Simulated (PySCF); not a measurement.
This PySCF input asks for the NMR shieldings of SMILES [N+]([BH3-])(C)(C)CCC, C5H16BN; the geometry comes from GFN2-xTB.

```python
import basis_set_exchange as bse
import numpy as np
from pyscf import gto, dft
from pyscf.prop import nmr

atoms = """
B    -1.825053    0.715559   -1.262660
N    -0.893082    0.138406   -0.021401
C    -1.368849   -1.194991    0.331548
C    -1.046049    1.029904    1.123521
C     0.497834    0.103215   -0.490584
C     1.550488   -0.401930    0.498074
C     2.929154   -0.368252   -0.152425
H    -1.683289   -0.042236   -2.172011
H    -2.946390    0.732905   -0.857401
H    -1.416624    1.807397   -1.512257
H    -2.437243   -1.146526    0.529782
H    -0.860296   -1.587077    1.216311
H    -1.210762   -1.867760   -0.508074
H    -0.647451    2.010133    0.872805
H    -0.537714    0.643356    2.010907
H    -2.105452    1.142000    1.343134
H     0.516819   -0.522353   -1.385414
H     0.755389    1.117827   -0.801326
H     1.569653    0.223119    1.392782
H     1.331742   -1.427041    0.802767
H     3.687377   -0.726303    0.539579
H     2.948356   -0.997966   -1.038581
H     3.186688    0.645599   -0.448998
"""
names = dict.fromkeys(["B", "N", "C", "H"], "pcSseg-1")
basis = {el: gto.basis.parse(bse.get_basis(n, elements=[el], fmt="nwchem")) for el, n in names.items()}
mol = gto.M(atom=atoms, basis=basis, charge=0, verbose=0)
mf = dft.RKS(mol, xc="PBE0")
mf.grids.level = 2
mf.grids.alignment = dft.numint.BLKSIZE   # the property module wants whole blocks of grid points
mf.conv_tol = 1e-9
mf.kernel()

calc = nmr.RKS(mf)   # GIAO
C = mf.mo_coeff
Co = C[:, mf.mo_occ > 0]
resp = mf.gen_response(singlet=True, hermi=2)
def vind(x):   # induced exchange potential for any number of trial vectors
    d = np.einsum("pi,xij,qj->xpq", C, 2 * x.reshape(-1, C.shape[1], Co.shape[1]), Co, optimize=True)
    return np.einsum("xpq,pi,qj->xij", resp(d - d.transpose(0, 2, 1)), C, Co, optimize=True).ravel()
mo1, _ = nmr.rhf.solve_mo1(calc, with_cphf=vind)
sigma = calc.kernel(mo1)
for i, s in enumerate(sigma):   # ppm
    print("%2d %-2s %9.2f" % (i, mol.atom_pure_symbol(i), np.trace(s) / 3))
```

Task: What are the results?

Result: 
```
 0 B     111.54
 1 N     212.16
 2 C     137.97
 3 C     137.98
 4 C     120.08
 5 C     167.75
 6 C     173.53
 7 H      29.60
 8 H      29.66
 9 H      29.59
10 H      28.85
11 H      29.44
12 H      29.33
13 H      29.33
14 H      29.44
15 H      28.85
16 H      28.92
17 H      28.92
18 H      30.35
19 H      30.35
20 H      30.40
21 H      30.90
22 H      30.90
```

These numbers come from an equivalent density-fitted implementation of the same equations, which agrees with the script to about 0.01 ppm for H and up to a few tenths of a ppm for heavy atoms, so last digits may differ.

Size and cost of the density-fitted run: 199 basis functions, 38 s wall time on 1 thread of an x86-64 server CPU, shared host.
